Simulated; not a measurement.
Results of a calculation; reference values are marked as such.
Coulomb parameter of the 6d shell of the hassium ion Hs2+ in the model configuration [Rn] 5f14 6d5 7s1, as a second difference U = [E(n + 0.25) + E(n - 0.25) - 2 E(n)] / (0.25)^2 with all orbitals relaxed. "Bare": the charge of the atom changes with n. "Screened": the 7s shell takes up the change at fixed total charge, which measures U(6d,6d) + U(7s,7s) - 2 U(6d,7s). Code: a radial shooting solver on a logarithmic mesh with Libxc functionals. Model: scalar-relativistic Kohn-Sham, BLYP, spin-unpolarised, spherical densities, finite nucleus; Fermi nuclear charge, rms radius 5.97 fm (estimated from 0.836 A^(1/3) + 0.57 fm).

case,configuration,E - E(n) (eV)
start,[Rn] 5f14 6d5 7s1,0.000
bare +0.25,[Rn] 5f14 6d5.25 7s1,-5.398
bare -0.25,[Rn] 5f14 6d4.75 7s1,6.056
screened +0.25,[Rn] 5f14 6d5.25 7s0.75,0.233
screened -0.25,[Rn] 5f14 6d4.75 7s1.25,-0.203

U(bare) = 10.528 eV, U(screened by 7s) = 0.480 eV, against the Slater integral F0(6d,6d) = 12.981 eV with frozen orbitals.

Timing: 5 timed runs behind this took 0.19 s of wall time each, on one thread (processor not recorded).
